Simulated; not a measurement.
Results of a calculation; reference values are marked as such.
The mendelevium ion Md3+, configuration [Rn] 5f12 (the NIST ground configuration). Code: a radial shooting solver on a logarithmic mesh with Libxc functionals. Model: Dirac Kohn-Sham, BLYP, spin-unpolarised, spherical densities, point nucleus; open shells fill j = l - 1/2 first.

Unscreened Slater integrals over Kohn-Sham orbitals (eV). Large and small components are both included. Empty in this configuration: 7s1/2.

\begin{tabular}{lr}
integral & value \\ \hline
F0(5f7/2,5f7/2) & 23.531 \\
F2(5f7/2,5f7/2) & 11.623 \\
F4(5f7/2,5f7/2) & 7.5797 \\
F6(5f7/2,5f7/2) & 5.5637 \\
F0(5f7/2,5f5/2) & 23.885 \\
F2(5f7/2,5f5/2) & 11.807 \\
F4(5f7/2,5f5/2) & 7.7059 \\
G2(5f7/2,5f5/2) & 11.786 \\
G4(5f7/2,5f5/2) & 7.6947 \\
G6(5f7/2,5f5/2) & 5.6511 \\
F0(5f7/2,6p3/2) & 17.604 \\
F2(5f7/2,6p3/2) & 7.3783 \\
G2(5f7/2,6p3/2) & 4.4652 \\
G4(5f7/2,6p3/2) & 3.3363 \\
F0(5f7/2,6p1/2) & 19.980 \\
G4(5f7/2,6p1/2) & 4.8513 \\
F0(5f7/2,7s1/2) & 10.562 \\
G3(5f7/2,7s1/2) & 0.66400 \\
F0(5f5/2,5f5/2) & 24.254 \\
F2(5f5/2,5f5/2) & 12.011 \\
F4(5f5/2,5f5/2) & 7.8480 \\
F0(5f5/2,6p3/2) & 17.734 \\
F2(5f5/2,6p3/2) & 7.2855 \\
G2(5f5/2,6p3/2) & 4.2317 \\
G4(5f5/2,6p3/2) & 3.1891 \\
F0(5f5/2,6p1/2) & 20.175 \\
G2(5f5/2,6p1/2) & 6.4695 \\
F0(5f5/2,7s1/2) & 10.593 \\
G3(5f5/2,7s1/2) & 0.62711 \\
F0(6p3/2,6p3/2) & 15.274 \\
F2(6p3/2,6p3/2) & 8.3588 \\
F0(6p3/2,6p1/2) & 16.477 \\
G2(6p3/2,6p1/2) & 8.1794 \\
F0(6p3/2,7s1/2) & 10.033 \\
G1(6p3/2,7s1/2) & 1.5031 \\
F0(6p1/2,6p1/2) & 18.178 \\
F0(6p1/2,7s1/2) & 10.284 \\
G1(6p1/2,7s1/2) & 0.78312 \\
F0(7s1/2,7s1/2) & 8.4294 \\
\end{tabular}

Time and hardware: the run behind this took 0.22 s on one thread of AMD EPYC 7R43. The host was shared, so the time is rough.
